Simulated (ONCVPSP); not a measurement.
PBEsol ONCV dataset for strontium (Sr), scalar-relativistic all-electron reference.

ONCVPSP 4.0.1 was run on this input:

```
# ATOM AND REFERENCE CONFIGURATION
# atsym  z   nc   nv     iexc    psfile
  Sr 38.00    8    1  -116133      upf
#
#   n    l    f
    1    0    2.00
    2    0    2.00
    2    1    6.00
    3    0    2.00
    3    1    6.00
    3    2   10.00
    4    0    2.00
    4    1    6.00
    5    0    2.00
#
# PSEUDOPOTENTIAL AND OPTIMIZATION
# lmax
    2
#
#   l,   rc,      ep,       ncon, nbas, qcut
    0    3.80    0.00    4    8    1.40
    1    3.65    0.19    3    8    2.00
    2    3.30    0.02    5    8    2.50
#
# LOCAL POTENTIAL
# lloc, lpopt,  rc(5),   dvloc0
    4    4    2.25    4.00
#
# VANDERBILT-KLEINMAN-BYLANDER PROJECTORs
# l, nproj, debl
    0    2    3.10
    1    3    1.80
    2    3    1.10
#
# MODEL CORE CHARGE
# icmod, fcfact, rcfact
    2    0.45    1.20
#
# LOG DERIVATIVE ANALYSIS
# epsh1, epsh2, depsh
   -2.00    5.00    0.02
#
# OUTPUT GRID
# rlmax, drl
    6.00    0.01
#
# TEST CONFIGURATIONS
# ncnf
    4
# nvcnf
#   n    l    f
    1
    5    0    1.00
#
    1
    5    0    1.50
#
    2
    5    0    1.00
    5    1    1.00
#
    2
    5    0    0.00
    5    1    1.00
#
```

Command:

```bash
oncvpsp.x < Sr.dat > Sr.out
```

Output (shortened: citation, most of the input echo, consistency checks and plot data are left out):

```
ONCVPSP  (Optimized Norm-Conservinng Vanderbilt PSeudopotential)
scalar-relativistic version 4.0.1

#   n    l    f        energy (Ha)
    1    0    2.00    -5.8528185E+02
    2    0    2.00    -7.9254900E+01
    2    1    6.00    -7.0438680E+01
    3    0    2.00    -1.2248218E+01
    3    1    6.00    -9.4040509E+00
    3    2   10.00    -4.7044764E+00
    4    0    2.00    -1.5021090E+00
    4    1    6.00    -8.3813607E-01
    5    0    2.00    -1.2995384E-01

Reference configufation results
  iterations    20
  all-electron total energy (Ha)   -3.17757486D+03

Begin loop to  construct optimized pseudo wave functions
and semi-local pseudopoentials for all angular momenta

   Wellstate for l =  0  n =  9
     eigenvalue =   2.9700
     asymptotic potential =   3.4700
     half-point radius =  6.3325

Calculating optimized projector #   1

 for l=   0

    Fraction of norm inside rc  0.408419
    Optimizing pswf for qcut=   1.40 a_B^-1,  ecut=   0.98 Ha
    Residual kinetic energy error=  3.32D-03 Ha

    Energy error per electron        Cutoff
         Ha          eV             Ha
         0.01000     0.27211        0.57
         0.00100     0.02721        2.34
         0.00010     0.00272       10.37
         0.00001     0.00027       12.54

Calculating optimized projector #   2

 for l=   0

    Fraction of norm inside rc  0.181595
    Optimizing pswf for qcut=   1.40 a_B^-1,  ecut=   0.98 Ha
    Residual kinetic energy error=  8.65D-01 Ha

    Energy error per electron        Cutoff
         Ha          eV             Ha
         0.01000     0.27211       15.83
         0.00100     0.02721       18.64
         0.00010     0.00272       27.18
         0.00001     0.00027       43.99

WARNING wellstate: moderately localized bound state found for n= 5 l=  1
WARNING scattering state with energy  0.05000000
WARNING will be used for the first projector

   Wellstate for l =  1  n =  5
     eigenvalue =   0.0500
     asymptotic potential =   0.5500
     half-point radius =  5.7443

   Wellstate for l =  1  n =  8
     eigenvalue =   1.8500
     asymptotic potential =   2.3500
     half-point radius =  6.8050

   Wellstate for l =  1  n =  9
     eigenvalue =   3.6500
     asymptotic potential =   4.1500
     half-point radius =  5.9145

Calculating optimized projector #   1

 for l=   1

    Fraction of norm inside rc  0.379293
    Optimizing pswf for qcut=   2.00 a_B^-1,  ecut=   2.00 Ha
    Residual kinetic energy error=  3.21D-05 Ha

    Energy error per electron        Cutoff
         Ha          eV             Ha
         0.01000     0.27211        0.77
         0.00100     0.02721        1.40
         0.00010     0.00272        1.79
         0.00001     0.00027        2.73

Calculating optimized projector #   2

 for l=   1

    Fraction of norm inside rc  0.197459
    Optimizing pswf for qcut=   2.00 a_B^-1,  ecut=   2.00 Ha
    Residual kinetic energy error=  9.16D-02 Ha

    Energy error per electron        Cutoff
         Ha          eV             Ha
         0.01000     0.27211        5.32
         0.00100     0.02721       19.28
         0.00010     0.00272       28.25
         0.00001     0.00027       56.44

Calculating optimized projector #   3

 for l=   1

    Fraction of norm inside rc  0.185282
    Optimizing pswf for qcut=   2.00 a_B^-1,  ecut=   2.00 Ha
    Residual kinetic energy error=  1.06D+00 Ha

    Energy error per electron        Cutoff
         Ha          eV             Ha
         0.01000     0.27211        7.60
         0.00100     0.02721       21.37
         0.00010     0.00272       42.50
         0.00001     0.00027       91.99

WARNING wellstate: localized bound state found for n= 4 l= 2
WARNING this state with energy -0.04731248
WARNING will be used for the first projector

   Wellstate for l =  2  n =  6
     eigenvalue =   1.0527
     asymptotic potential =   1.5527
     half-point radius =  5.8207

   Wellstate for l =  2  n =  7
     eigenvalue =   2.1527
     asymptotic potential =   2.6527
     half-point radius =  5.4701

Calculating optimized projector #   1

 for l=   2

    Fraction of norm inside rc  0.548531
    Optimizing pswf for qcut=   2.50 a_B^-1,  ecut=   3.13 Ha
    Residual kinetic energy error=  3.82D-02 Ha

    Energy error per electron        Cutoff
         Ha          eV             Ha
         0.01000     0.27211        5.28
         0.00100     0.02721       17.10
         0.00010     0.00272       20.38
         0.00001     0.00027       22.93

Calculating optimized projector #   2

 for l=   2

    Fraction of norm inside rc  0.298071
    Optimizing pswf for qcut=   2.50 a_B^-1,  ecut=   3.13 Ha
    Residual kinetic energy error=  2.05D-01 Ha

    Energy error per electron        Cutoff
         Ha          eV             Ha
         0.01000     0.27211        5.88
         0.00100     0.02721       12.41
         0.00010     0.00272       22.10
         0.00001     0.00027       25.35

Calculating optimized projector #   3

 for l=   2

    Fraction of norm inside rc  0.246279
    Optimizing pswf for qcut=   2.50 a_B^-1,  ecut=   3.13 Ha
    Residual kinetic energy error=  9.06D-01 Ha

    Energy error per electron        Cutoff
         Ha          eV             Ha
         0.01000     0.27211        7.32
         0.00100     0.02721       12.21
         0.00010     0.00272       30.00
         0.00001     0.00027       34.76

Construct Vanderbilt / Kleinmman-Bylander projectors

B matrix Hermiticity error, ll=   0
   1   2   -4.0362E-05

  Orthonormal projector coefficients -1.4413E+02  8.9555E-01

B matrix Hermiticity error, ll=   1
   1   2    4.3284E-05
   1   3   -5.0319E-05
   2   3    7.7833E-05

  Orthonormal projector coefficients  2.3778E+00  1.5750E+00  2.9052E-01

B matrix Hermiticity error, ll=   2
   1   2   -3.2162E-05
   1   3    4.3305E-05
   2   3    5.9630E-05

  Orthonormal projector coefficients -7.4873E+00 -2.8863E+00 -1.1935E+00

Model core correction analysis
  based on d2Exc/dn_idn_j

d2excae - all-electron derivatives

   -2.779465D-02

d2excps - pseudofunction derivatives with no core correction

   -3.077203D-02

rms 2nd derivative error    2.977385E-03

amplitude prefactor, scale prefactor
   22.6869    1.0525

d2excps - pseudofunction derivatives with core correction

   -2.751603D-02

rms 2nd derivative error    2.786145E-04

Pseudoatom total energy   -0.618994

Diagnostic tests using Vanderbilt-Kleinman-Bylander pseudopotentials
  1 or more projectors used as specified by nproj input data

   l    rcore       rmatch      e in        delta e   norm test  slope test

   0   3.8031362   3.9186077  -0.1299538  -0.0000001   0.9999876   0.9999948
run_diag: lschvkbbe ERROR   2   3   0  60  2.97004615E+00  2.62304154E+00
   0   3.8031362   3.9186077   2.9700462  -0.3470046   2.0202385   7.9640008

   1   3.6690531   3.7804535   0.0500000  -0.0000257   0.9999913   0.9999913
   1   3.6690531   3.7804535   1.8500000   0.0003953   0.9999781   0.9999781
   1   3.6690531   3.7804535   3.6500000  -0.0004351   1.0005167   1.0005167

   2   3.3142733   3.4149019  -0.0473125   0.0000001   1.0000175   1.0000160
   2   3.3142733   3.4149019   1.0526875   0.0000065   1.0000722   1.0000722
   2   3.3142733   3.4149019   2.1526875   0.0000004   1.0001714   1.0001714

 Testing for bound ghosts
   n   l    E NL Schr. Eq   E Basis Diag.   E Cutoff

       0                     -133.945185     18.03  WARNING - GHOST(-)
   1   0       -0.129954       -0.129463     18.03

   2   1       -0.046707       -0.041095     29.19

   3   2       -0.047312       -0.045396     40.29

 Testing for highly-localized positive-energy ghosts
       l    <radius>/rc     E Basis Diag.   E Cutoff

       0        0.444657        7.201702     18.03  WARNING - GHOST(+)

       0        0.314120       11.717018     18.03  WARNING - GHOST(+)

Test configuration 0

   n   l     f        eae           eps        diff
   1   0  2.0000 -585.28184953
   2   0  2.0000  -79.25489988
   2   1  6.0000  -70.43867983
   3   0  2.0000  -12.24821790
   3   1  6.0000   -9.40405086
   3   2 10.0000   -4.70447635
   4   0  2.0000   -1.50210901
   4   1  6.0000   -0.83813607
   5   0  2.0000   -0.12995384   -0.12995397   -1.32D-07

    Total energies and differences
      AE_ref= -3.17757486D+03  AE_tst= -3.17757486D+03  dif=  0.00D+00
      PS_ref= -6.18994498D-01  PS_tst= -6.18994498D-01  dif= -4.44D-16
      PSP excitation error=  4.44D-16

Test configuration 1

   n   l     f        eae           eps        diff
   1   0  2.0000 -585.51877935
   2   0  2.0000  -79.49139398
   2   1  6.0000  -70.67519542
   3   0  2.0000  -12.48427814
   3   1  6.0000   -9.64008238
   3   2 10.0000   -4.94046327
   4   0  2.0000   -1.73548144
   4   1  6.0000   -1.06997547
   5   0  1.0000   -0.30654424   -0.30854797   -2.00D-03

    Total energies and differences
      AE_ref= -3.17757486D+03  AE_tst= -3.17735818D+03  dif=  2.17D-01
      PS_ref= -6.18994498D-01  PS_tst= -4.01270534D-01  dif=  2.18D-01
      PSP excitation error= -1.05D-03

Test configuration 2

   n   l     f        eae           eps        diff
   1   0  2.0000 -585.39407586
   2   0  2.0000  -79.36695841
   2   1  6.0000  -70.55074642
   3   0  2.0000  -12.36010957
   3   1  6.0000   -9.51593133
   3   2 10.0000   -4.81633933
   4   0  2.0000   -1.61296057
   4   1  6.0000   -0.94838925
   5   0  1.5000   -0.21591106   -0.21695320   -1.04D-03

    Total energies and differences
      AE_ref= -3.17757486D+03  AE_tst= -3.17748865D+03  dif=  8.62D-02
      PS_ref= -6.18994498D-01  PS_tst= -5.32533833D-01  dif=  8.65D-02
      PSP excitation error= -2.54D-04

Test configuration 3

   n   l     f        eae           eps        diff
   1   0  2.0000 -585.33184523
   2   0  2.0000  -79.30492512
   2   1  6.0000  -70.48865055
   3   0  2.0000  -12.29824845
   3   1  6.0000   -9.45405809
   3   2 10.0000   -4.75446325
   4   0  2.0000   -1.55118872
   4   1  6.0000   -0.88612497
   5   0  1.0000   -0.15365602   -0.15494761   -1.29D-03
   5   1  1.0000   -0.06690545   -0.06696323   -5.78D-05

    Total energies and differences
      AE_ref= -3.17757486D+03  AE_tst= -3.17748981D+03  dif=  8.50D-02
      PS_ref= -6.18994498D-01  PS_tst= -5.33357748D-01  dif=  8.56D-02
      PSP excitation error= -5.87D-04

Test configuration 4

   n   l     f        eae           eps        diff
   1   0  2.0000 -585.56604870
   2   0  2.0000  -79.53878230
   2   1  6.0000  -70.72249585
   3   0  2.0000  -12.53174601
   3   1  6.0000   -9.68751929
   3   2 10.0000   -4.98787715
   4   0  2.0000   -1.78177167
   4   1  6.0000   -1.11475795
   5   1  1.0000   -0.22134914   -0.22113621    2.13D-04

    Total energies and differences
      AE_ref= -3.17757486D+03  AE_tst= -3.17725073D+03  dif=  3.24D-01
      PS_ref= -6.18994498D-01  PS_tst= -2.92548036D-01  dif=  3.26D-01
      PSP excitation error= -2.32D-03
```

Note: ghosts flagged at negative energy: s at -3644.8 eV; GHOST(+) flagged for s at 196.0 eV, s at 318.8 eV. A true bound ghost makes a file unfit for plane-wave use.

The run took about 6.9 s on one core of a shared server CPU.
